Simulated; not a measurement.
Reactions of C$_{2}$H$_{5}$FSn (`C[CH2][Sn][F]`).

Gas-phase electronic energies from the program, PBE0-D4/def2-TZVP geometries. CBS: MP2 limit from def2 TZ/QZ plus the TZ coupled-cluster correction, frozen cores. This one scheme is used for every species, atoms too. Functionals use def2-TZVPP. B3LYP here is the variant with VWN-RPA as its local correlation; programs differ in this. Open shells (•) are unrestricted, without spin–orbit coupling. Spin–orbit coupling would lower the free atoms: a little for C, F; strongly for Sn. Elements past krypton have def2 core potentials. Bonds to Mg, Sn, Zn are less sure, by a few kJ/mol each and by 10 to 20 or more in all where they break to atoms, as the def2 sets lack core-valence functions. Scalar relativity is left out up to krypton. Each species was taken in one conformer, which may not be the lowest.

| reaction | CCSD(T)/CBS(def2) (kJ/mol) |
| --- | --- |
| `C[CH2][Sn][F]` + H₂O → `C[CH2][Sn][OH]` + H–F | 36 |
| `C[CH2][Sn][F]` + `CNC` → `C[N](C)[Sn][F]` + `CC` | -102 |
| `C[CH2][Sn][F]` + HCl → `[F][Sn][Cl]` + `CC` | -176 |
| `C[CH2][Sn][F]` + `C[S][Zn][Cl]` → `C[S][Sn][F]` + `C[CH2][Zn][Cl]` | -38 |
| `C[CH2][Sn][F]` + `O[SiH3]` → `[F][Sn][O][SiH3]` + `CC` | -139 |
| `C[CH2][Sn][F]` + H₂O → `[OH][Sn][F]` + `CC` | -109 |
| `C[CH2][Sn][F]` + NH₃ → `C[CH2][Sn][NH2]` + H–F | ? |
| `C[CH2][Sn][F]` + `C[N](C)[Mg][OH]` → `C[N](C)[Sn][F]` + `C[CH2][Mg][OH]` | ? |
| `C[CH2][Sn][F]` + HCl → `C[CH2][Sn][Cl]` + H–F | ? |
| `C[CH2][Sn][F]` → 2 C• + F• + 5 H• + Sn• | 3266 |

Question: Fill in the missing values. (Best estimate.)

Answer: The calculation gave: `C[CH2][Sn][F]` + NH₃ → `C[CH2][Sn][NH2]` + H–F: +56.2 kJ/mol; `C[CH2][Sn][F]` + `C[N](C)[Mg][OH]` → `C[N](C)[Sn][F]` + `C[CH2][Mg][OH]`: -29.3 kJ/mol; `C[CH2][Sn][F]` + HCl → `C[CH2][Sn][Cl]` + H–F: -38.1 kJ/mol.

Largest T1 diagnostic: 0.018, for `[OH][Sn][F]`.

Wall-clock times of runs on species here (2 to 12 atoms): PBE0-D4/def2-TZVPP single point (20 runs), 0.15 to 13 s each on 2 to 4 threads; PBE0-D4/def2-TZVP vibrational analysis (19 runs), 0.8 s to 11 min each on 2 to 4 threads, plus one NVIDIA H100 GPU for one of the runs. They ran on various AMD EPYC, Arm Neoverse and Intel Xeon processors (where recorded). Some hosts and some GPUs were shared with other jobs. The program was a development build.
